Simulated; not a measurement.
Reactions of F₄Hf (`[F][Hf]([F])([F])[F]`).

Program: an electronic-structure code. Geometries: PBE0-D4/def2-TZVP. ΔE: electronic, gas phase. CBS: MP2 limit from def2 TZ/QZ plus the TZ coupled-cluster correction, frozen cores. This one scheme is used for every species. DFT in def2-TZVPP. Elements past krypton have def2 core potentials. For Br, Hf, I, Se outer-core shells are correlated without core-valence functions, which leaves a few kJ/mol of doubt a bond. Scalar relativity is left out up to krypton. One conformer a species, not always the lowest. Close contacts that the SMILES don't draw, and that count in the energies: H···Hf 2.70 Å in `C[S][Hf]([F])([F])[F]`.

```json
{"reaction": "`[F][Hf]([F])([F])[F]` + H₂Se → `[F][Hf]([F])([F])[SeH]` + H–F", "MP2/CBS(def2) (kJ/mol)": "69", "B2PLYP (kJ/mol)": "87", "PBE-D4 (kJ/mol)": "82"}
{"reaction": "`[F][Hf]([F])([F])[F]` + `OCC(F)(F)F` → `FC(F)(F)C[O][Hf]([F])([F])[F]` + H–F", "MP2/CBS(def2) (kJ/mol)": "31", "B2PLYP (kJ/mol)": "42", "PBE-D4 (kJ/mol)": "46"}
{"reaction": "`[F][Hf]([F])([F])[F]` + HCl → `[F][Hf]([F])([F])[Cl]` + H–F", "MP2/CBS(def2) (kJ/mol)": "10", "B2PLYP (kJ/mol)": "22", "PBE-D4 (kJ/mol)": "21"}
{"reaction": "`[F][Hf]([F])([F])[F]` + NH₃ → `[NH2][Hf]([F])([F])[F]` + H–F", "MP2/CBS(def2) (kJ/mol)": "106", "B2PLYP (kJ/mol)": "117", "PBE-D4 (kJ/mol)": "115"}
{"reaction": "`[F][Hf]([F])([F])[F]` + HBr → `[F][Hf]([F])([F])[Br]` + H–F", "MP2/CBS(def2) (kJ/mol)": "7", "B2PLYP (kJ/mol)": "23", "PBE-D4 (kJ/mol)": "23"}
{"reaction": "`[F][Hf]([F])([F])[F]` + CH₃SH → `C[S][Hf]([F])([F])[F]` + H–F", "MP2/CBS(def2) (kJ/mol)": "80", "B2PLYP (kJ/mol)": "100", "PBE-D4 (kJ/mol)": "90"}
{"reaction": "`[F][Hf]([F])([F])[F]` + `CNC` → `C[N](C)[Hf]([F])([F])[F]` + H–F", "MP2/CBS(def2) (kJ/mol)": "96", "B2PLYP (kJ/mol)": "113", "PBE-D4 (kJ/mol)": "109"}
{"reaction": "`[F][Hf]([F])([F])[F]` + HI → `[F][Hf]([F])([F])[I]` + H–F", "MP2/CBS(def2) (kJ/mol)": "14", "B2PLYP (kJ/mol)": "35", "PBE-D4 (kJ/mol)": "35"}
{"reaction": "`[F][Hf]([F])([F])[F]` + H₂S → `[F][Hf]([F])([F])[SH]` + H–F", "MP2/CBS(def2) (kJ/mol)": "79", "B2PLYP (kJ/mol)": "93", "PBE-D4 (kJ/mol)": "86"}
```

(1) Give the CCSD(T)/CBS values in the same order. (Best estimate.)

Largest T1 diagnostic: 0.016, for `[F][Hf]([F])([F])[F]`.

Answers

(1) The calculation gave: 74, 34, 14, 108, 12, 85, 101, 24, 83 kJ/mol.

Wall times of runs on species here (2 to 13 atoms): PBE-D4/def2-TZVPP single point (20 runs), 0.2 to 4.5 s each on 2 to 4 threads, plus one NVIDIA H100 GPU for 2 of the runs; PBE0-D4/def2-TZVPP single point (20 runs), 0.15 to 6 s each on 2 to 4 threads, plus one NVIDIA H100 GPU for 2 of the runs; CCSD(T)/def2-TZVPP single point (20 runs), 0.25 s to 3 min each on 2 to 4 threads, plus one NVIDIA H100 GPU for 3 of the runs; PBE0-D4/def2-TZVP vibrational analysis (19 runs), 1.2 s to 3.4 min each on 2 to 4 threads, plus one NVIDIA H100 GPU for 2 of the runs. They ran on various AMD EPYC, Arm Neoverse and Intel Xeon processors (where recorded). Some hosts and some GPUs were shared, so the times are rough. The program was a development build.
